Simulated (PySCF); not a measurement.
PySCF job for Al(H)2(F)(HOMe) (CH6AlFO), SMILES CO.[AlH2][F] (of its parts, which are bonded in the computed structure), neutral, multiplicity 1, B3LYP-D3(BJ)/def2-SVP. Geometry optimised at B3LYP-D3(BJ)/def2-SVP.

```python
import numpy as np
from pyscf import gto, scf, dft, df
from pyscf.hessian import thermo

mol = gto.M(
    atom='''
    Al    0.99371131    0.09564208    0.52820210
    H     1.43262467   -1.39250226    0.85905414
    H     1.98488654    1.22869772    0.01054881
    F    -0.32154205    0.65005167    1.44408267
    C    -1.35609493   -0.68970790   -1.09351478
    O    -0.03304396   -0.11765884   -1.16086806
    H    -2.01980768   -0.05267797   -0.49266455
    H    -1.24324973   -1.66386451   -0.60168959
    H    -1.74627305   -0.83492807   -2.11045589
    H    -0.03162824    0.70098095   -1.68013118
    ''',
    basis='def2-SVP',
    charge=0,
    spin=0,
    max_memory=1600,
    verbose=3,
)
mf = dft.RKS(mol, xc='b3lyp').density_fit(auxbasis='def2-universal-jkfit')
mf.disp = 'd3bj'
mf.grids.level = 3
mf.conv_tol = 1e-11
mf.max_cycle = 100
mf.kernel()

# [left out here: the lines that compute and print the analytic Hessian (its translational invariance restored by hand, since the grid's response is missing), thermochemistry and intensities]
```

Output:

```
converged SCF energy = -459.079994183824

WARN: DFTD3 does not support analytical Hessian, using finite difference


WARN: Mole.unit (angstrom) is changed to Bohr

Mode                                 0                   1                   2
Irrep
Freq [cm^-1]                       77.6252            125.8674            163.9340
Reduced mass [au]                   2.7459              1.4952              1.7236
Force const [Dyne/A]                0.0097              0.0140              0.0273
Char temp [K]                     111.6853            181.0952            235.8645
Normal mode                   x     y     z       x     y     z       x     y     z
       0  Al                 0.03  0.05 -0.00    0.01 -0.02  0.00    0.00 -0.03 -0.01
       1   H                 0.23  0.13  0.07   -0.04 -0.03  0.01   -0.12 -0.09 -0.09
       2   H                -0.11  0.15 -0.06    0.05 -0.03  0.08    0.11 -0.06  0.14
       3   F                -0.05 -0.09 -0.04   -0.05  0.01 -0.09   -0.04 -0.03 -0.07
       4   C                -0.04  0.11  0.06    0.03  0.00  0.10    0.05  0.01  0.11
       5   O                 0.04 -0.09 -0.00    0.02  0.02 -0.02    0.01  0.08 -0.01
       6   H                 0.06  0.25  0.02    0.19 -0.19  0.48   -0.04  0.15 -0.14
       7   H                -0.19  0.13  0.13    0.14 -0.16 -0.26    0.10  0.19  0.45
       8   H                -0.07  0.09  0.07   -0.21  0.36  0.14    0.12 -0.38  0.14
       9   H                 0.16 -0.16 -0.10   -0.08  0.10  0.11   -0.08  0.08 -0.01
Mode                                 3                   4                   5
Irrep
Freq [cm^-1]                      262.6632            402.8610            452.8120
Reduced mass [au]                   4.6277              5.0678              1.1725
Force const [Dyne/A]                0.1881              0.4846              0.1416
Char temp [K]                     377.9139            579.6273            651.4957
Normal mode                   x     y     z       x     y     z       x     y     z
       0  Al                 0.08 -0.00  0.04    0.06  0.02  0.09    0.01  0.04 -0.01
       1   H                 0.18  0.04  0.11   -0.04 -0.04 -0.03   -0.28 -0.11 -0.24
       2   H                 0.04  0.00 -0.03    0.12  0.02  0.24    0.31 -0.11  0.28
       3   F                -0.02 -0.01 -0.11    0.00 -0.00  0.01   -0.00 -0.02 -0.01
       4   C                -0.06 -0.02 -0.06   -0.05 -0.02 -0.02   -0.01 -0.01 -0.00
       5   O                -0.08  0.03  0.11   -0.05 -0.02 -0.16   -0.02  0.02  0.07
       6   H                -0.16 -0.06 -0.13   -0.01  0.01  0.01   -0.03 -0.07  0.04
       7   H                -0.09 -0.03 -0.07   -0.01  0.01  0.03   -0.01 -0.06 -0.10
       8   H                 0.08 -0.01 -0.11   -0.16 -0.08  0.03    0.01  0.08 -0.02
       9   H                -0.07  0.08  0.18   -0.16  0.01 -0.12    0.19 -0.38 -0.55
Mode                                 6                   7                   8
Irrep
Freq [cm^-1]                      547.6296            613.1952            739.6158
Reduced mass [au]                   1.1461              1.2886              1.1742
Force const [Dyne/A]                0.2025              0.2855              0.3784
Char temp [K]                     787.9171            882.2513           1064.1425
Normal mode                   x     y     z       x     y     z       x     y     z
       0  Al                -0.00  0.01 -0.02    0.01  0.06 -0.02   -0.04  0.00 -0.04
       1   H                -0.02 -0.13 -0.59   -0.54 -0.06  0.18    0.17  0.20  0.57
       2   H                -0.05  0.27  0.50    0.36 -0.30 -0.13    0.21  0.08  0.63
       3   F                 0.01  0.02 -0.01   -0.01 -0.05  0.02    0.05 -0.01 -0.01
       4   C                -0.02  0.00 -0.01   -0.02 -0.00 -0.01   -0.03 -0.01 -0.00
       5   O                 0.03 -0.07  0.03    0.02 -0.05  0.01    0.01  0.01 -0.00
       6   H                -0.00  0.06 -0.05    0.01  0.04 -0.03   -0.01  0.00 -0.01
       7   H                -0.11 -0.00  0.00   -0.08  0.00  0.01   -0.02 -0.01  0.00
       8   H                 0.04  0.04 -0.03    0.02  0.03 -0.03    0.00 -0.00 -0.01
       9   H                -0.11  0.14  0.35   -0.15  0.19  0.37   -0.02  0.03  0.03
Mode                                 9                  10                  11
Irrep
Freq [cm^-1]                      762.8402            828.9983           1026.5456
Reduced mass [au]                   1.8555              2.0031              5.4203
Force const [Dyne/A]                0.6362              0.8111              3.3654
Char temp [K]                    1097.5572           1192.7439           1476.9705
Normal mode                   x     y     z       x     y     z       x     y     z
       0  Al                 0.04 -0.02 -0.05    0.08 -0.04 -0.06    0.00 -0.00 -0.01
       1   H                 0.47  0.09 -0.12   -0.37 -0.09  0.29    0.01  0.02  0.05
       2   H                 0.42 -0.31  0.04   -0.29  0.37  0.13    0.03 -0.00  0.08
       3   F                -0.10  0.05  0.08   -0.08  0.03  0.06   -0.00  0.00  0.00
       4   C                -0.01 -0.01 -0.00   -0.01 -0.01 -0.00    0.18  0.08 -0.00
       5   O                 0.01 -0.00 -0.01   -0.00  0.01  0.00   -0.14 -0.07  0.00
       6   H                 0.00  0.01 -0.01   -0.00 -0.00  0.00    0.12  0.06 -0.04
       7   H                -0.01 -0.00  0.00   -0.01 -0.00 -0.00    0.03  0.05 -0.03
       8   H                 0.00 -0.01 -0.01    0.01 -0.00 -0.01    0.15  0.09  0.00
       9   H                -0.03  0.03  0.04    0.02 -0.03 -0.06   -0.22 -0.08  0.00
Mode                                12                  13                  14
Irrep
Freq [cm^-1]                     1092.5410           1172.7441           1344.2866
Reduced mass [au]                   1.1492              1.2700              1.3048
Force const [Dyne/A]                0.8082              1.0291              1.3892
Char temp [K]                    1571.9233           1687.3176           1934.1290
Normal mode                   x     y     z       x     y     z       x     y     z
       0  Al                -0.00 -0.01  0.00    0.00 -0.00  0.00    0.00  0.00  0.00
       1   H                 0.03  0.01  0.02   -0.00 -0.00  0.00   -0.02 -0.01 -0.02
       2   H                -0.05 -0.00 -0.07   -0.00  0.00 -0.01    0.03  0.01  0.02
       3   F                 0.00  0.00 -0.00   -0.00  0.00  0.00   -0.00 -0.00  0.00
       4   C                 0.01 -0.06  0.04   -0.03  0.06  0.10    0.04 -0.08  0.06
       5   O                 0.05  0.04 -0.01    0.02 -0.03 -0.05   -0.06  0.02 -0.05
       6   H                 0.09  0.21 -0.16   -0.55 -0.27 -0.11    0.01  0.16 -0.23
       7   H                -0.50 -0.15 -0.03    0.14 -0.09 -0.24   -0.29 -0.14  0.02
       8   H                 0.20  0.29 -0.08    0.52  0.05 -0.11    0.08  0.31 -0.00
       9   H                -0.56 -0.09 -0.20   -0.01 -0.00 -0.01    0.65  0.15  0.16
Mode                                15                  16                  17
Irrep
Freq [cm^-1]                     1463.1193           1466.2856           1481.8285
Reduced mass [au]                   1.1261              1.0413              1.0391
Force const [Dyne/A]                1.4203              1.3190              1.3444
Char temp [K]                    2105.1029           2109.6585           2132.0214
Normal mode                   x     y     z       x     y     z       x     y     z
       0  Al                 0.00  0.00  0.00   -0.00  0.00  0.00    0.00 -0.00 -0.00
       1   H                 0.01 -0.01 -0.00   -0.01 -0.00 -0.01   -0.00 -0.00  0.01
       2   H                -0.01 -0.00 -0.01    0.01 -0.00 -0.00   -0.00  0.00 -0.00
       3   F                 0.00 -0.00 -0.00    0.00 -0.00 -0.00   -0.00 -0.00  0.00
       4   C                -0.08 -0.05 -0.01   -0.03  0.03  0.02   -0.01 -0.00  0.05
       5   O                -0.02 -0.01 -0.00   -0.02  0.01 -0.01    0.00 -0.00  0.02
       6   H                 0.32  0.28  0.08    0.40  0.18  0.30   -0.01  0.46 -0.46
       7   H                 0.53  0.13  0.20   -0.21 -0.20 -0.36    0.39 -0.21 -0.47
       8   H                 0.41  0.34 -0.24    0.39 -0.54 -0.06   -0.28 -0.10  0.14
       9   H                -0.02 -0.02 -0.01    0.12  0.03  0.03   -0.08 -0.02 -0.01
Mode                                18                  19                  20
Irrep
Freq [cm^-1]                     1907.0795           1929.0912           3056.4770
Reduced mass [au]                   1.0466              1.0367              1.0304
Force const [Dyne/A]                2.2428              2.2731              5.6714
Char temp [K]                    2743.8628           2775.5327           4397.5900
Normal mode                   x     y     z       x     y     z       x     y     z
       0  Al                -0.02 -0.03  0.01    0.01 -0.03  0.01   -0.00  0.00 -0.00
       1   H                -0.05  0.11 -0.03   -0.27  0.91 -0.20    0.00 -0.00  0.00
       2   H                 0.61  0.69 -0.30   -0.08 -0.11  0.05    0.00  0.00  0.00
       3   F                -0.00 -0.00  0.00    0.00 -0.00  0.00   -0.00 -0.00  0.00
       4   C                 0.00  0.00 -0.00   -0.00 -0.00  0.00    0.04  0.01  0.00
       5   O                -0.00 -0.00 -0.00    0.00  0.00  0.00    0.00  0.00  0.00
       6   H                 0.00 -0.00  0.00    0.00  0.00 -0.00   -0.35  0.35  0.33
       7   H                 0.00  0.00  0.00    0.01 -0.00  0.00    0.05 -0.41  0.21
       8   H                -0.00  0.00  0.00    0.00  0.00 -0.00   -0.22 -0.08 -0.59
       9   H                -0.02 -0.00 -0.00    0.00 -0.00 -0.00    0.00  0.01 -0.00
Mode                                21                  22                  23
Irrep
Freq [cm^-1]                     3162.4966           3177.6317           3794.2657
Reduced mass [au]                   1.1115              1.1084              1.0672
Force const [Dyne/A]                6.5498              6.5943              9.0518
Char temp [K]                    4550.1285           4571.9045           5459.1035
Normal mode                   x     y     z       x     y     z       x     y     z
       0  Al                -0.00 -0.00  0.00    0.00  0.00  0.00   -0.00  0.00 -0.00
       1   H                 0.00 -0.00 -0.00   -0.00 -0.00  0.00    0.00 -0.00  0.00
       2   H                 0.00  0.00 -0.00   -0.00 -0.00  0.00    0.00  0.00  0.00
       3   F                 0.00  0.00  0.00    0.00 -0.00  0.00    0.00  0.00  0.00
       4   C                -0.01  0.03  0.08   -0.03  0.08 -0.03   -0.00  0.00 -0.00
       5   O                -0.00 -0.00 -0.00    0.00 -0.00  0.00    0.00  0.05 -0.03
       6   H                 0.39 -0.39 -0.35    0.22 -0.21 -0.21   -0.00 -0.00  0.00
       7   H                -0.01  0.08 -0.03    0.09 -0.74  0.37    0.00 -0.01  0.01
       8   H                -0.23 -0.08 -0.63    0.08  0.04  0.24   -0.00 -0.00  0.00
       9   H                 0.00 -0.00  0.00   -0.01  0.01 -0.01   -0.00 -0.81  0.53
temperature 298.1500 [K]
pressure 101325.00 [Pa]
Rotational constants [GHz] 9.03617 3.81981 3.00030
Symmetry number 1
Zero-point energy (ZPE) 0.07074 [Eh]   185734.803 [J/mol]
                           tot       elec      trans        rot        vib
Entropy [J/mol/K]       332.076      0.000    163.403    106.872     61.801
Cv [J/mol/K]             91.171      0.000     12.472     12.472     66.228
Cp [J/mol/K]             99.486      0.000     20.786     12.472     66.228
Internal energy [J/mol]                      3718.434   3718.434 195786.196
Internal energy [Eh]   -459.00259  -459.07999
Enthalpy [J/mol]                             6197.391   3718.434 195786.196
Enthalpy [Eh]          -459.00165
Gibbs free energy [J/mol]                  -42521.218 -28145.456 177360.304
Gibbs free energy [Eh] -459.03936
mode   freq/cm-1   IR/(km/mol)
   1       77.63         1.437
   2      125.87         9.682
   3      163.93         3.719
   4      262.66         7.856
   5      402.86        31.862
   6      452.81       103.289
   7      547.63        16.930
   8      613.20       137.258
   9      739.62       386.657
  10      762.84        64.430
  11      829.00       308.380
  12     1026.55        71.962
  13     1092.54        64.862
  14     1172.74         0.752
  15     1344.29        38.601
  16     1463.12         1.397
  17     1466.29         9.805
  18     1481.83        12.937
  19     1907.08       262.125
  20     1929.09       172.382
  21     3056.48        21.122
  22     3162.50         8.112
  23     3177.63         2.265
  24     3794.27       115.128
max |gradient| / (hartree/bohr): 0.00025102889343094986
APT charges: [ 1.476  -0.4108 -0.4275 -0.6717  0.4267 -0.7497  0.0184  0.0409 -0.0086
  0.3061]
```

The calculation finished and met its thresholds.

Cost: about 80 core-seconds (a rough figure).
